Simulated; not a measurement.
Results of a calculation; reference values are marked as such.
Po V, 80 electrons, occupied as [Kr] 4d10 4f14 5s2 5p5 5d10 6s2 6d1 (not the ground configuration).

Code: a radial shooting solver on a logarithmic mesh with Libxc functionals. Model: Dirac Kohn-Sham, PBE, spin-unpolarised, spherical densities, finite nucleus; open shells are shared between the two j in proportion to 2j + 1; Fermi nuclear charge, rms radius 5.5628 fm.

Energy parts (eV):
part                       energy
total                  -604975.61
kinetic                 709869.62
electron-nucleus      -1531522.34
Hartree                 227699.04
exchange-correlation    -11021.92

Orbitals (lengths in bohr, moments of r in powers of bohr; r(max) is where P^2 peaks; r(90%) holds 90 % of the orbital's charge):
\begin{tabular}{lrrrrrrr}
orbital & occ. & eigenvalue (eV) & <r^4> & <r> & r(90%) & r(max) & small-component weight \\ \hline
1s1/2 & 2 & -93090.88 & 3.139e-07 & 0.01554 & 0.0285 & 0.009480 & 1.03e-01 \\
2s1/2 & 2 & -16831.66 & 0.00004450 & 0.06468 & 0.102 & 0.05548 & 2.39e-02 \\
2p1/2 & 2 & -16189.77 & 0.00002605 & 0.05291 & 0.0887 & 0.04041 & 2.40e-02 \\
2p3/2 & 4 & -13733.51 & 0.00004325 & 0.06208 & 0.101 & 0.04835 & 2.10e-02 \\
3s1/2 & 2 & -4125.429 & 0.001599 & 0.1681 & 0.248 & 0.1561 & 8.09e-03 \\
3p1/2 & 2 & -3833.032 & 0.001378 & 0.1587 & 0.239 & 0.1452 & 8.04e-03 \\
3p3/2 & 4 & -3281.180 & 0.001999 & 0.1754 & 0.263 & 0.1612 & 7.15e-03 \\
3d3/2 & 4 & -2800.489 & 0.001300 & 0.1521 & 0.237 & 0.1250 & 7.04e-03 \\
3d5/2 & 6 & -2683.935 & 0.001452 & 0.1571 & 0.243 & 0.1293 & 6.81e-03 \\
4s1/2 & 2 & -1000.558 & 0.03443 & 0.3699 & 0.530 & 0.3501 & 2.82e-03 \\
4p1/2 & 2 & -872.4389 & 0.03600 & 0.3703 & 0.537 & 0.3472 & 2.72e-03 \\
4p3/2 & 4 & -735.4849 & 0.05114 & 0.4051 & 0.587 & 0.3793 & 2.38e-03 \\
4d3/2 & 4 & -526.6770 & 0.05768 & 0.4077 & 0.607 & 0.3696 & 2.18e-03 \\
4d5/2 & 6 & -501.1039 & 0.06391 & 0.4187 & 0.622 & 0.3792 & 2.09e-03 \\
4f5/2 & 6 & -229.5204 & 0.08782 & 0.4253 & 0.671 & 0.3324 & 1.73e-03 \\
4f7/2 & 8 & -223.5259 & 0.09270 & 0.4312 & 0.680 & 0.3368 & 1.70e-03 \\
5s1/2 & 2 & -223.0419 & 0.7511 & 0.8060 & 1.14 & 0.7525 & 7.99e-04 \\
5p1/2 & 1.66667 & -177.5576 & 0.9712 & 0.8526 & 1.22 & 0.7844 & 7.14e-04 \\
5p3/2 & 3.33333 & -149.8093 & 1.411 & 0.9359 & 1.34 & 0.8581 & 6.07e-04 \\
5d3/2 & 4 & -84.5557 & 3.065 & 1.108 & 1.63 & 0.9685 & 4.33e-04 \\
5d5/2 & 6 & -80.8079 & 3.444 & 1.141 & 1.68 & 0.9954 & 4.10e-04 \\
6s1/2 & 2 & -58.7671 & 19.49 & 1.826 & 2.59 & 1.680 & 1.82e-04 \\
6p1/2 & 0 & -46.5749 & 31.27 & 2.046 & 2.92 & 1.862 & 1.45e-04 \\
6p3/2 & 0 & -41.9745 & 43.86 & 2.232 & 3.17 & 2.042 & 1.24e-04 \\
6d3/2 & 0.4 & -26.8415 & 131.4 & 2.926 & 4.19 & 2.665 & 7.67e-05 \\
6d5/2 & 0.6 & -26.3096 & 142.1 & 2.986 & 4.27 & 2.728 & 7.45e-05 \\
7s1/2 & 0 & -25.3275 & 297.6 & 3.660 & 5.09 & 3.550 & 5.87e-05 \\
\end{tabular}

The highest occupied level is 6d5/2 at -26.310 eV. The configuration is held as typed, so some empty levels lie below it. The density falls to 0.001 e/bohr^3 at r = 4.01 bohr. The electron density at the nucleus is 3.217e+06 e/bohr^3.

Run time: the run behind this took 0.18 s (wall time) on one thread (processor not recorded).
